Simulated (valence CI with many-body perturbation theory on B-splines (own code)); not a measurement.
Cf66+: key properties

Level of theory: relativistic CI+MBPT: four valence electrons over a frozen Dirac-Fock core [Ar] 3d10, a basis of 11 s, 11 p, 9 d, 7 f, 5 g, 2 h, 1 i functions for each j, with the one-electron correlation potential Σ1, the two-electron term Σ2, the three-electron term Σ3, Breit, model QED; selected CI, second order for the rest (own B-spline code, finite nucleus).

The last digits are not significant, and no measured levels were compared; by estimate large intervals hold to a few tenths of a per cent, small ones and those within an open d or f shell to about a per cent.

Levels are named by their leading jj configuration (3d3/2^4 stands for four electrons in 3d with j = 3/2), which in mixed levels can hold well under half, so a name can repeat and another be missing.

Rates and lifetimes use the calculated energies. Strong lines usually hold to 10 to 20 %, long lifetimes can be off by a factor of two.

What is the ground level?

(4s^2 4p1/2^2) J=0, composition 68 % 4s²4p² ³P + 32 % 4s²4p² ¹S.

What are the static dipole polarisabilities of the lowest levels?

(4s^2 4p1/2^2) J=0 0.00514 bohr³, of which the core gives 0.000513.

Name the longest-lived excited levels whose lifetime is computed, and their main decay.

(4s^2 4p1/2 4p3/2) J=2 at 441.3 eV lives 16.2 ns, mostly by E2 to (4s^2 4p1/2^2) J=0; (4s^2 4p1/2 4p3/2) J=1 at 435.2 eV lives 2.06 ns, mostly by M1 to (4s^2 4p1/2^2) J=0; (4s^2 4p3/2 4d5/2) J=4 at 1207.4 eV lives 1.13 ns, mostly by M1 to (4s^2 4p1/2 4d5/2) J=3.

How well does LS coupling describe the low levels?

Among the lowest 20 levels the leading LS term, summed over configurations, holds 59 % on average. For single configurations the figures are 58 % in LS and 98 % in jj coupling. Terms mix most in the J = 2 level at 954.0 eV, where the leading one holds 26 %.

Where does the other parity begin?

At (4s 4p1/2^2 4p3/2) J=2, 601.1 eV.

What is the ionisation energy?

5100.4 eV; NIST lists 5100 ± 40 eV (theoretical).

Timing: the run behind this took 3.1 min of wall time on one thread of Arm Neoverse V2. The host was shared, so the time is rough.
